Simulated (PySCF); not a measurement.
Identify the unknown among the candidates.

All candidates are C3H12N2Si2.

- Triplet: lowest triplet excitation (Tamm–Dancoff): 4.30 eV [TDA CAM-B3LYP/def2-SVPD]
- 1H NMR: chemical shifts (computed TMS as zero) by class: 6.56 (1 H), 6.30 (1 H), 6.05 (1 H), 5.24 (1 H), 4.74 (3 H), 2.85 (3 H), 0.09 (1 H), -0.21 (1 H) ppm [GIAO PBE0/pcSseg-1]
- UV, first state: lowest singlet excitation: 6.01 eV (206 nm, f = 0.021) [TDDFT CAM-B3LYP/def2-SVPD]
- Rotational structure: rotational constants A, B, C: 1.854, 1.308, 0.810 GHz [GFN2-xTB]
- Dipole: 1.34 D [CAM-B3LYP/def2-SVPD]
- 13C NMR: chemical shifts (computed TMS as zero) by class: 146.1 (1 C), 142.8 (1 C), 30.3 (1 C) ppm [GIAO PBE0/pcSseg-1]
- Polarisability: 102.3 au [CAM-B3LYP/def2-SVPD]

The electronic properties come from PySCF, for the isolated species, density fitting. Levels stand in brackets. Geometry: GFN2-xTB, one conformer, isolated molecule. NMR values are class means; diastereotopic atoms form classes of their own.

Question: Which candidate is it?
A. `CC(C)N1[SiH2]N[SiH2]1`
B. `CCN1[SiH2]N[Si@@H]1C`
C. `CN[Si@H]1C[Si@@H](N)C1`
D. `CN[Si@H]1C[Si@H](N)C1`
E. `C=C[Si@H](NC)N[SiH3]`

Answer: E. It is `C=C[Si@H](NC)N[SiH3]`. Numbering: `[CH2:1]=[CH:2][Si@H:3]([NH:4][CH3:5])[NH:6][SiH3:7]`. Its formula, C3H12N2Si2, gives 1 degree of unsaturation: 0 rings and 1 π bond in the structure found. 3 carbons fall into 3 classes; from least to most shielded: alkene CH carbon [C2] (146.1 ppm), terminal =CH2 carbon [C1] (142.8 ppm), N-methyl carbon [C5] (30.3 ppm). Hydrogen classes from least to most shielded: 1 H on a terminal =CH2 carbon, C1 (6.56 ppm), 1 H on an alkene CH carbon, C2 (6.30 ppm), 1 H on a terminal =CH2 carbon, C1 (6.05 ppm), 1 H on an SiH silicon, Si3 (5.24 ppm), 3 H on an SiH3 silicon, Si7 (4.74 ppm), 3 H on an N-methyl carbon, C5 (2.85 ppm), 1 H on a silicon-bound nitrogen, N4 (0.09 ppm), 1 H on a nitrogen bridging silicon atoms, N6 (-0.21 ppm). The optimised geometry has point group C1 and is an asymmetric top.

The others, at the same levels:
- `CC(C)N1[SiH2]N[SiH2]1` fails: it has 2 carbon classes against 3; its computed 13C shifts are 47.4 (1 C), 29.4 (2 C) ppm, 1H shifts are 5.77 (4 H), 3.00 (1 H), 1.18 (6 H), -0.46 (1 H) ppm and rotational constant A is 2.820 GHz (against 1.854 GHz).
- `CN[Si@H]1C[Si@H](N)C1` fails: it has 2 carbon classes against 3; its computed 13C shifts are 30.6 (1 C), 4.9 (2 C) ppm, 1H shifts are 5.88 (1 H), 5.72 (1 H), 2.78 (3 H), 0.31 (2 H), 0.25 (2 H), 0.17 (2 H), 0.08 (1 H) ppm and lowest triplet excitation (Tamm–Dancoff) is 5.77 eV (against 4.30 eV).
- `CN[Si@H]1C[Si@@H](N)C1` fails: it has 2 carbon classes against 3; its computed 13C shifts are 32.4 (1 C), 8.7 (2 C) ppm, 1H shifts are 5.61 (1 H), 5.21 (1 H), 2.88 (3 H), 0.44 (2 H), 0.36 (1 H), 0.29 (2 H), 0.25 (2 H) ppm and lowest triplet excitation (Tamm–Dancoff) is 5.77 eV (against 4.30 eV).
- `CCN1[SiH2]N[Si@@H]1C` fails: its computed 13C shifts are 41.1 (1 C), 22.9 (1 C), 4.0 (1 C) ppm, 1H shifts are 5.96 (1 H), 5.82 (1 H), 5.58 (1 H), 2.90 (1 H), 2.87 (1 H), 1.13 (3 H), 0.31 (3 H), -0.19 (1 H) ppm and rotational constant A is 2.208 GHz (against 1.854 GHz).

Each candidate is one conformer, not necessarily the lowest. The conformers computed, where there is a choice (atom-mapped SMILES and torsion angles):
- `[CH2:1]=[CH:2][Si@H:3]([NH:4][CH3:5])[NH:6][SiH3:7]`: C1–C2–Si3–N4 -175°, C2–Si3–N4–C5 -178°, C2–Si3–N6–Si7 -69°
- `[CH3:1][CH:2]([CH3:3])[N:4]1[SiH2:5][NH:6][SiH2:7]1`: C1–C2–N4–Si5 87°
- `[CH3:1][NH:2][Si@H:3]1[CH2:4][Si@H:5]([NH2:6])[CH2:7]1`: C1–N2–Si3–C4 76°, H–N6–Si5–C4 -162°, H–N6–Si5–C4 63°
- `[CH3:1][NH:2][Si@H:3]1[CH2:4][Si@@H:5]([NH2:6])[CH2:7]1`: C1–N2–Si3–C4 -179°, H–N6–Si5–C4 161°, H–N6–Si5–C4 -65°
- `[CH3:1][CH2:2][N:3]1[SiH2:4][NH:5][Si@@H:6]1[CH3:7]`: C1–C2–N3–Si4 -80°

Wall times with 19 atoms in the input: PBE0/pcSseg-1 NMR shielding (5 runs), 34 to 69 s each; TDDFT B3LYP/def2-SVPD, 96 s; TDDFT CAM-B3LYP/def2-SVPD (3 runs), 1.8 to 2.1 min each. They ran on one thread of Arm Neoverse N1 or Arm Neoverse V1. The times give a sense of scale, and aren't a controlled comparison. The hosts were shared, so the times are rough.
